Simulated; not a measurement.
Cu(NCMe)F (C2H3CuFN): single points at one geometry.

```yaml
crystal:
  periodic: [false, false, false]
  atoms:
    - {symbol: Cu, position_ang: [-0.007745, 0.011131, -2.726837]}
    - {symbol: N, position_ang: [-0.004611, 0.003500, -0.939577]}
    - {symbol: C, position_ang: [-0.000277, -0.001364, 0.235092]}
    - {symbol: C, position_ang: [0.004621, -0.006901, 1.685176]}
    - {symbol: H, position_ang: [0.268476, 0.997029, 2.076408]}
    - {symbol: H, position_ang: [0.745370, -0.738405, 2.068248]}
    - {symbol: H, position_ang: [-0.996021, -0.283728, 2.075864]}
    - {symbol: F, position_ang: [-0.009821, 0.018739, -4.474374]}
basis:
  gaussian: {orbitals: def2-TZVP, initial_orbitals: start.molden}
hamiltonian: {xc: lda}
scf: {omitted_lower_state_checks: [starts]}
output: {orbitals: {seedname: orbitals}}
```

The file start.molden holds the orbitals of an earlier run on this structure, at another level or in another basis.

```sh
$ dft run in.yaml --threads 4 --pin off --events-out ev --progress --plain --max-ram 3916MiB
```

Shortened log:

```
Functional definition: SPW92
1256 factors; their error is unknown
mean field evaluation 1: about -50850.1101 eV, gradient 4.4e1 eV
mean field evaluation 2: about -50850.6508 eV, gradient 9.4e-1 eV
mean field evaluation 4: about -50850.6094 eV, gradient 3.4e-1 eV
mean field evaluation 8: about -50850.6095 eV, gradient 1.9e-5 eV
mean field -50850.60954191 eV, -1868.7254328840 hartree, gradient 1.9e-5 eV, S^2 0.000000; 0 other end points of the search recorded, 0 dependent functions left out
reference -50850.60958989 eV, -1868.7254346471 hartree; 30, 30 occupied and 157, 157 virtual orbitals, 1256 factors
Total energy: -50850.60958989 eV, -1868.7254346471 hartree
Checks for a lower state left out: starts
```

It took 0.8 s on 4 threads of Arm Neoverse V2 on a shared host.

First input, but with `correlation: {method: ccsd_t, frozen_orbitals: {C: 1, Cu: 9, F: 1, H: 0, "N": 1}}` and without the key `hamiltonian` (abridged; 56 s):

```
Functional definition: HF
mean field -50896.67073581 eV, -1870.4181505384 hartree, gradient 4.7e-6 eV, S^2 0.000000
13 core orbitals not correlated: weight in the atoms' cores, before any rotation towards them, 1.000 or more for the frozen orbitals, at most 0.000 for the correlated occupied ones
second order -33.55795643 eV of doubles, -0.00000000 eV of singles
cycle   1  -30.02087433 eV  change     3.5e0 eV  update   2.7e-1
cycle   2  -31.52839740 eV  change    -1.5e0 eV  update   2.1e-1
cycle   3  -31.89546414 eV  change   -3.7e-1 eV  update   6.6e-2
cycle   4  -31.98417061 eV  change   -8.9e-2 eV  update   3.2e-2
cycle   5  -31.94541394 eV  change    3.9e-2 eV  update   1.6e-2
cycle   6  -31.93449107 eV  change    1.1e-2 eV  update   6.1e-3
cycle   7  -31.93870442 eV  change   -4.2e-3 eV  update   3.2e-3
cycle   8  -31.93859730 eV  change    1.1e-4 eV  update   1.3e-3
cycle   9  -31.93751495 eV  change    1.1e-3 eV  update   5.5e-4
cycle  10  -31.93742532 eV  change    9.0e-5 eV  update   2.3e-4
cycle  11  -31.93783252 eV  change   -4.1e-4 eV  update   1.2e-4
cycle  12  -31.93776892 eV  change    6.4e-5 eV  update   9.0e-5
cycle  13  -31.93761265 eV  change    1.6e-4 eV  update   3.7e-5
cycle  14  -31.93765677 eV  change   -4.4e-5 eV  update   1.7e-5
cycle  15  -31.93762621 eV  change    3.1e-5 eV  update   1.1e-5
cycle  16  -31.93760706 eV  change    1.9e-5 eV  update   3.0e-6
perturbative correction -1.39228040 eV, -0.0511653608 hartree
Total energy: -50930.00062326 eV, -1871.6430013104 hartree
Checks for a lower state left out: starts
```

As the first input, with `hamiltonian: {xc: {name: wB97M-V}}` (abridged; 6 s):

```
Functional definition: wB97M-V
mean field -50969.75782690 eV, -1873.1040515960 hartree, gradient 2.3e-5 eV, S^2 0.000000
Total energy: -50969.75788723 eV, -1873.1040538129 hartree
Checks for a lower state left out: starts
```

First input, but with `hamiltonian: {xc: {name: revPBE}, dispersion: d4}` (abridged; 1.4 s):

```
Functional definition: revPBE
mean field -50970.02399475 eV, -1873.1138330841 hartree, gradient 1.8e-5 eV, S^2 0.000000
Total energy: -50970.44964867 eV, -1873.1294755770 hartree
Checks for a lower state left out: starts
```

As the first input, with `gaussian: {orbitals: def2-TZVPD, initial_orbitals: start.molden}`, `hamiltonian: {xc: pbe, dispersion: d4}` (abridged; 2 s):

```
Functional definition: PBE
mean field -50961.14092890 eV, -1872.7873864349 hartree, gradient 2.2e-5 eV, S^2 0.000000
Total energy: -50961.27486573 eV, -1872.7923085229 hartree
Checks for a lower state left out: starts
```

As the first input, with `hamiltonian: {xc: hse06, dispersion: d4}` (abridged; 2.2 s):

```
Functional definition: HSE06
mean field -50960.28227318 eV, -1872.7558314195 hartree, gradient 9.1e-6 eV, S^2 0.000000
Total energy: -50960.38747206 eV, -1872.7596974070 hartree
Checks for a lower state left out: starts
```

As the first input, with `hamiltonian: {xc: r2scan, dispersion: d4}`, `output: {forces: true, orbitals: {seedname: orbitals}}` (abridged; 3.3 s):

```
Functional definition: r2SCAN
mean field -50971.01907077 eV, -1873.1504014531 hartree, gradient 9.6e-6 eV, S^2 0.000000
Total energy: -50971.05248791 eV, -1873.1516295106 hartree
Atom 0 force    -0.000014    -0.001335     0.300878 eV/Å
Atom 1 force     0.009848    -0.007915     1.861353 eV/Å
Atom 2 force    -0.008427     0.008326    -1.809171 eV/Å
Atom 3 force     0.001239    -0.001609     0.329640 eV/Å
Atom 4 force    -0.124578    -0.472956    -0.241917 eV/Å
Atom 5 force    -0.349305     0.344973    -0.238083 eV/Å
Atom 6 force     0.471402     0.130710    -0.241716 eV/Å
Atom 7 force    -0.000165    -0.000195     0.039016 eV/Å
Dipole moment:     0.004751    -0.008601     2.064021 e Å
Checks for a lower state left out: starts
```

Geometry: PBE-D4/def2-SVP.

HSE06 is defined as in plane-wave codes, on full-range PBE exchange. Correlated methods freeze 13 core orbitals. At CCSD(T)/def2-TZVP the test of the restricted singlet for broken spin symmetry was undecided.
